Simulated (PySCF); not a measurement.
A geometry optimisation, step by step.

Compound: Si(NCO)4, C4N4O4Si.
Bonds: Si1–N2, Si1–N5, Si1–N8, Si1–N11, N2–C3, C3–O4, N5–C6, C6–O7, N8–C9, C9–O10, N11–C12, C12–O13.

Method: PBE0-D3(BJ)/def2-SVP geometry optimisation, gas phase (PySCF 2.14.0); density fitting, grid level 1; the optimiser is geomeTRIC in internal coordinates, started from a GFN2-xTB structure with every atom displaced at random (about 0.03 Å). 11 of its 17 geometries are shown. The frame can shift and turn from step to step; on so coarse a grid that alone can change the energy by a few meV, and forces under 0.02 eV/Å are noise.

Step 0: E = -26138.3020 eV, largest atomic force 4.885 eV/Å
```
atom  x, y, z in Å  |  force x, y, z in eV/Å
Si1     0.059   -0.079    0.008   -2.620   2.463  -0.485
N2      0.115    0.074    1.689    0.034  -0.242  -2.352
C3     -0.324    0.054    2.792    1.463   0.060  -0.640
O4     -0.461    0.057    3.919   -1.434  -0.023   3.276
N5      1.611   -0.005   -0.571   -1.618  -0.265   1.343
C6      2.497    0.090   -1.334    4.130  -0.144  -2.607
O7      3.454    0.120   -2.020   -1.387   0.198   0.700
N8     -0.880    1.302   -0.655    1.648  -3.140   1.428
C9     -1.163    2.438   -0.849    0.535  -1.760  -0.140
O10    -1.469    3.484   -1.174   -0.981   3.416  -0.569
N11    -0.857   -1.404   -0.512    1.741   3.498   0.618
C12    -1.069   -2.555   -0.560   -1.982  -3.482  -0.823
O13    -1.482   -3.630   -0.712    0.471  -0.578   0.251
```

Step 2: E = -26138.9746 eV, largest atomic force 0.312 eV/Å
```
atom  x, y, z in Å  |  force x, y, z in eV/Å
Si1    -0.011    0.004   -0.023   -0.066  -0.017  -0.055
N2      0.093    0.099    1.670   -0.196  -0.043   0.153
C3     -0.307    0.055    2.806    0.151   0.044  -0.125
O4     -0.644    0.025    3.918   -0.024  -0.006   0.010
N5      1.572   -0.016   -0.630    0.091  -0.009  -0.178
C6      2.498    0.017   -1.398   -0.137  -0.009   0.180
O7      3.416    0.045   -2.108    0.074   0.000  -0.070
N8     -0.862    1.335   -0.647    0.077   0.134   0.075
C9     -1.125    2.492   -0.847   -0.102   0.097  -0.094
O10    -1.417    3.596   -1.071    0.051  -0.150   0.043
N11    -0.858   -1.395   -0.498    0.131  -0.261   0.110
C12    -1.046   -2.586   -0.539   -0.077   0.233  -0.060
O13    -1.277   -3.723   -0.611    0.027  -0.012   0.010
```

Step 3: E = -26138.9809 eV, largest atomic force 0.156 eV/Å
```
atom  x, y, z in Å  |  force x, y, z in eV/Å
Si1    -0.016    0.009   -0.024    0.047  -0.067  -0.010
N2      0.086    0.103    1.671   -0.111  -0.018  -0.042
C3     -0.299    0.064    2.810    0.019   0.025   0.043
O4     -0.634    0.036    3.924    0.025   0.001  -0.025
N5      1.568   -0.020   -0.635   -0.018   0.013  -0.094
C6      2.499    0.004   -1.395   -0.070   0.010   0.097
O7      3.421    0.026   -2.103    0.043  -0.009  -0.032
N8     -0.862    1.343   -0.646    0.067   0.088   0.052
C9     -1.134    2.496   -0.854   -0.072   0.027  -0.039
O10    -1.432    3.597   -1.080    0.024  -0.069   0.005
N11    -0.851   -1.399   -0.491    0.084  -0.094   0.092
C12    -1.045   -2.587   -0.540   -0.026   0.136  -0.044
O13    -1.272   -3.724   -0.616   -0.014  -0.043  -0.001
```

Step 5: E = -26139.0072 eV, largest atomic force 0.394 eV/Å
```
atom  x, y, z in Å  |  force x, y, z in eV/Å
Si1    -0.013    0.009   -0.008    0.237  -0.062   0.060
N2      0.063    0.129    1.686    0.065   0.003  -0.387
C3     -0.201    0.142    2.854   -0.147  -0.017   0.365
O4     -0.445    0.156    3.993    0.076   0.018  -0.076
N5      1.569   -0.031   -0.633   -0.283   0.051   0.164
C6      2.543   -0.028   -1.331    0.243   0.013  -0.176
O7      3.502   -0.028   -1.993   -0.090  -0.007   0.089
N8     -0.845    1.342   -0.637   -0.003  -0.011  -0.017
C9     -1.216    2.444   -0.935    0.068  -0.241   0.090
O10    -1.593    3.500   -1.232   -0.093   0.246  -0.103
N11    -0.806   -1.425   -0.442    0.002   0.328   0.054
C12    -1.112   -2.575   -0.577   -0.004  -0.299  -0.047
O13    -1.416   -3.688   -0.723   -0.070  -0.022  -0.014
```

Step 6: E = -26139.0272 eV, largest atomic force 0.474 eV/Å
```
atom  x, y, z in Å  |  force x, y, z in eV/Å
Si1    -0.003   -0.001    0.010    0.241  -0.002   0.047
N2      0.049    0.149    1.698    0.063  -0.015  -0.357
C3     -0.073    0.219    2.886   -0.082  -0.002   0.404
O4     -0.188    0.286    4.043    0.045   0.014  -0.096
N5      1.577   -0.035   -0.614   -0.294   0.042   0.188
C6      2.604   -0.041   -1.229    0.332  -0.001  -0.196
O7      3.611   -0.049   -1.816   -0.128  -0.001   0.100
N8     -0.831    1.323   -0.640   -0.017  -0.108  -0.013
C9     -1.312    2.348   -1.033    0.100  -0.175   0.095
O10    -1.782    3.337   -1.415   -0.146   0.272  -0.135
N11    -0.772   -1.451   -0.399    0.026   0.393   0.057
C12    -1.213   -2.538   -0.622   -0.101  -0.454  -0.087
O13    -1.637   -3.599   -0.844   -0.041   0.039  -0.007
```

Step 8: E = -26139.0380 eV, largest atomic force 0.285 eV/Å
```
atom  x, y, z in Å  |  force x, y, z in eV/Å
Si1     0.008   -0.009    0.017    0.075  -0.007   0.008
N2      0.056    0.157    1.702   -0.013   0.013   0.179
C3      0.009    0.257    2.897    0.007   0.005   0.083
O4     -0.029    0.355    4.058    0.010  -0.020  -0.273
N5      1.591   -0.035   -0.589    0.021   0.007  -0.032
C6      2.652   -0.040   -1.149    0.045  -0.004   0.001
O7      3.688   -0.047   -1.680   -0.100   0.002   0.059
N8     -0.828    1.301   -0.655   -0.138   0.200  -0.102
C9     -1.368    2.278   -1.099    0.029  -0.038   0.010
O10    -1.894    3.223   -1.532    0.096  -0.184   0.068
N11    -0.770   -1.458   -0.385   -0.148  -0.212  -0.063
C12    -1.290   -2.508   -0.652    0.010  -0.018  -0.007
O13    -1.794   -3.526   -0.912    0.106   0.256   0.068
```

Step 10: E = -26139.0411 eV, largest atomic force 0.073 eV/Å
```
atom  x, y, z in Å  |  force x, y, z in eV/Å
Si1     0.014   -0.010    0.020   -0.033   0.006  -0.002
N2      0.060    0.163    1.703   -0.035   0.016   0.010
C3      0.046    0.269    2.897    0.023  -0.004  -0.025
O4      0.041    0.371    4.056   -0.009   0.005   0.024
N5      1.599   -0.038   -0.571    0.020  -0.025  -0.066
C6      2.679   -0.040   -1.093   -0.025   0.009   0.050
O7      3.732   -0.041   -1.586    0.017  -0.006  -0.013
N8     -0.824    1.288   -0.674    0.030   0.005   0.050
C9     -1.381    2.234   -1.155   -0.033   0.032  -0.057
O10    -1.925    3.147   -1.628    0.026  -0.025   0.021
N11    -0.781   -1.452   -0.377    0.033  -0.033  -0.006
C12    -1.341   -2.476   -0.651   -0.011   0.045   0.015
O13    -1.889   -3.467   -0.917   -0.002  -0.024   0.000
```

Step 11: E = -26139.0414 eV, largest atomic force 0.078 eV/Å
```
atom  x, y, z in Å  |  force x, y, z in eV/Å
Si1     0.014   -0.011    0.020   -0.044   0.008   0.004
N2      0.055    0.173    1.702   -0.034   0.021  -0.002
C3      0.071    0.286    2.895    0.017  -0.009  -0.041
O4      0.090    0.397    4.053   -0.007   0.010   0.056
N5      1.600   -0.045   -0.565    0.020  -0.034  -0.067
C6      2.695   -0.048   -1.056   -0.024   0.012   0.045
O7      3.761   -0.050   -1.520    0.023  -0.009  -0.019
N8     -0.818    1.284   -0.687    0.038  -0.015   0.061
C9     -1.386    2.207   -1.197   -0.029   0.034  -0.054
O10    -1.939    3.100   -1.697    0.013  -0.001   0.014
N11    -0.785   -1.453   -0.367    0.056  -0.001  -0.009
C12    -1.375   -2.458   -0.646   -0.022   0.026   0.021
O13    -1.951   -3.433   -0.914   -0.007  -0.041  -0.008
```

Step 13: E = -26139.0424 eV, largest atomic force 0.053 eV/Å
```
atom  x, y, z in Å  |  force x, y, z in eV/Å
Si1     0.007   -0.012    0.016    0.020  -0.004   0.024
N2      0.036    0.196    1.696    0.005   0.008  -0.026
C3      0.083    0.325    2.886   -0.006  -0.004   0.004
O4      0.126    0.450    4.042    0.004   0.006   0.018
N5      1.593   -0.071   -0.572   -0.025  -0.013  -0.001
C6      2.704   -0.083   -1.023    0.018   0.004  -0.002
O7      3.784   -0.096   -1.456    0.002  -0.004  -0.002
N8     -0.804    1.289   -0.703   -0.015  -0.024  -0.001
C9     -1.370    2.195   -1.246    0.026  -0.007   0.018
O10    -1.918    3.077   -1.770   -0.021   0.028  -0.022
N11    -0.791   -1.458   -0.352    0.005   0.047  -0.024
C12    -1.412   -2.448   -0.620    0.000  -0.028   0.019
O13    -2.008   -3.414   -0.875   -0.014  -0.010  -0.005
```

Step 14: E = -26139.0425 eV, largest atomic force 0.049 eV/Å
```
atom  x, y, z in Å  |  force x, y, z in eV/Å
Si1     0.006   -0.012    0.014    0.026  -0.003   0.021
N2      0.034    0.201    1.693    0.014   0.002  -0.025
C3      0.081    0.331    2.884   -0.008  -0.002   0.008
O4      0.123    0.459    4.039    0.005   0.004   0.010
N5      1.591   -0.079   -0.577   -0.027  -0.005   0.010
C6      2.703   -0.093   -1.024    0.016   0.002  -0.006
O7      3.783   -0.109   -1.456    0.000  -0.003   0.001
N8     -0.801    1.291   -0.706   -0.017  -0.024  -0.010
C9     -1.362    2.199   -1.251    0.028  -0.012   0.023
O10    -1.904    3.084   -1.776   -0.021   0.027  -0.023
N11    -0.795   -1.458   -0.351   -0.008   0.042  -0.023
C12    -1.416   -2.450   -0.610    0.009  -0.021   0.018
O13    -2.012   -3.418   -0.857   -0.016  -0.008  -0.004
```

Step 16: E = -26139.0428 eV, largest atomic force 0.023 eV/Å
```
atom  x, y, z in Å  |  force x, y, z in eV/Å
Si1     0.003   -0.012    0.005    0.006   0.002   0.001
N2      0.039    0.219    1.682    0.020  -0.010  -0.004
C3      0.080    0.353    2.872   -0.006   0.005   0.005
O4      0.116    0.486    4.027    0.003  -0.001  -0.003
N5      1.584   -0.108   -0.593   -0.005   0.009   0.014
C6      2.698   -0.130   -1.035   -0.003  -0.003  -0.004
O7      3.780   -0.155   -1.463    0.001   0.000   0.002
N8     -0.794    1.293   -0.723    0.002  -0.009  -0.013
C9     -1.328    2.216   -1.269   -0.001  -0.003   0.008
O10    -1.849    3.112   -1.797   -0.004   0.004  -0.005
N11    -0.819   -1.449   -0.348   -0.016   0.005  -0.002
C12    -1.440   -2.451   -0.563    0.010   0.007   0.003
O13    -2.039   -3.426   -0.774   -0.008  -0.006  -0.001
```

Task: Summarise the path.

Result: The energy falls by 0.7408 eV from step 0 to step 16; nine tenths of that is first reached at step 2. It rises by more than 0.2 meV at step 7. The largest force goes from 4.885 to 0.023 eV/Å. Among the bonds Si1–N8 changes most, from 1.797 to 1.693 Å; the atoms move by 0.409 Å rms after alignment.

Task: Follow the three bonds and two angles with the largest change from start to end.

Result: 
```csv
step,E above end (eV),largest force (eV/Å),Si1–N8 (Å),Si1–N5 (Å),C3–O4 (Å),Si1–N11–C12 (°),Si1–N2–C3 (°)
0,0.7408,4.885,1.797,1.657,1.135,151.6,155.6
1,0.0976,0.915,1.717,1.688,1.159,153.0,155.9
2,0.0682,0.312,1.698,1.695,1.162,153.9,156.4
3,0.0619,0.156,1.697,1.698,1.163,155.0,157.3
4,0.0512,0.254,1.694,1.701,1.164,158.0,159.7
5,0.0356,0.394,1.693,1.701,1.164,163.8,164.3
6,0.0156,0.474,1.691,1.699,1.164,173.4,172.2
7,0.0744,1.792,1.694,1.695,1.177,175.6,178.7
8,0.0048,0.285,1.693,1.695,1.166,177.9,176.1
9,0.0023,0.094,1.693,1.694,1.164,178.2,176.3
10,0.0017,0.073,1.694,1.692,1.163,179.6,177.6
11,0.0014,0.078,1.694,1.692,1.163,178.6,179.0
12,0.0008,0.054,1.693,1.692,1.163,177.5,179.1
13,0.0004,0.053,1.693,1.693,1.163,176.9,178.4
14,0.0003,0.049,1.693,1.693,1.163,177.0,178.4
15,0.0002,0.033,1.693,1.693,1.163,177.4,178.4
16,0.0000,0.023,1.693,1.693,1.163,177.4,178.4
```

What follows is the cost of the whole optimisation. Time: 5.1 min wall, 12 min CPU; peak memory 0.87 GiB. Hardware: 2 threads of an Intel Xeon Platinum 8259CL at 2.50 GHz (shared host).
